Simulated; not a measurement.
C10H8I2N2Ni⁺, that is Ni(bpy)I2 with one electron fewer. Total charge 1; doublet. Geometry PBE-D4/def2-SVP, that of the neutral singlet; atoms count from 1.

Cartesian coordinates in Å:
```
Ni 2.0448 -0.0613 -0.8640
N 0.8653 1.2277 -0.0809
C 1.0728 2.5624 0.0177
C 0.0963 3.4438 0.4859
C -1.1550 2.9419 0.8775
C -1.3816 1.5671 0.7688
C -0.3626 0.7338 0.2780
C -0.4885 -0.7083 0.0822
C -1.5912 -1.4781 0.4886
C -1.5817 -2.8599 0.2793
C -0.4568 -3.4329 -0.3350
C 0.6027 -2.6124 -0.7275
N 0.5973 -1.2715 -0.5378
H 2.0802 2.9024 -0.2710
H 0.3284 4.5168 0.5436
H -1.9426 3.6105 1.2545
H -2.3513 1.1356 1.0514
H -2.4459 -0.9921 0.9783
H -2.4335 -3.4795 0.5955
H -0.3916 -4.5147 -0.5193
H 1.4927 -3.0091 -1.2416
I 3.2505 -1.5057 -2.5309
I 4.1513 1.2833 -0.5933
```

In the def2 sets I takes a core potential; there is no spin–orbit coupling. Single mean-field runs in def2-TZVP are fitted with def2-universal-jkfit. The charge 1 doublet is spin-contaminated (final ⟨S²⟩ up to 1.43, 0.75 for a pure state).

Estimate the Mulliken populations from the PBE0/def2-TZVP orbitals of the program.


```tsv
atom	charge (e)	spin (α − β)	d electrons
Ni1	0.06	1.54	8.49
N2	0.00	0.07	–
C3	-0.02	-0.01	–
C4	-0.11	0.01	–
C5	-0.07	-0.01	–
C6	-0.17	0.00	–
C7	0.19	0.00	–
C8	0.19	0.00	–
C9	-0.17	0.00	–
C10	-0.07	-0.01	–
C11	-0.11	0.01	–
C12	-0.02	-0.01	–
N13	0.00	0.07	–
H14	0.18	0.00	–
H15	0.18	0.00	–
H16	0.18	0.00	–
H17	0.15	0.00	–
H18	0.15	0.00	–
H19	0.18	0.00	–
H20	0.18	0.00	–
H21	0.18	0.00	–
I22	-0.04	-0.33	–
I23	-0.04	-0.33	–
```
Mulliken values and Mayer orders depend strongly on the basis.

Where does the spin sit?

Summed by element: Ni 1.54, N 0.13, C -0.01, H 0.01, I -0.67, of 1 unpaired in all. Largest on single atoms: Ni1 1.54, I22 -0.33, I23 -0.33.

And the Mayer bond orders between bonded heavy atoms (over 0.3)?

Ni1–N2 0.62 (1.91 Å); Ni1–N13 0.62 (1.91 Å); Ni1–I22 0.89 (2.51 Å); Ni1–I23 0.89 (2.51 Å); N2–C3 1.41 (1.35 Å); N2–C7 1.25 (1.37 Å); C3–C4 1.45 (1.40 Å); C4–C5 1.43 (1.40 Å); C5–C6 1.45 (1.40 Å); C6–C7 1.43 (1.40 Å); C7–C8 1.06 (1.46 Å); C8–C9 1.43 (1.40 Å); C8–N13 1.25 (1.37 Å); C9–C10 1.45 (1.40 Å); C10–C11 1.43 (1.40 Å); C11–C12 1.45 (1.40 Å); C12–N13 1.41 (1.35 Å). Values over 0.3 also appear between atoms too far apart for a bond (I22–I23 0.32 at 3.51 Å); they arise where an orbital or an unpaired electron spreads over both atoms.
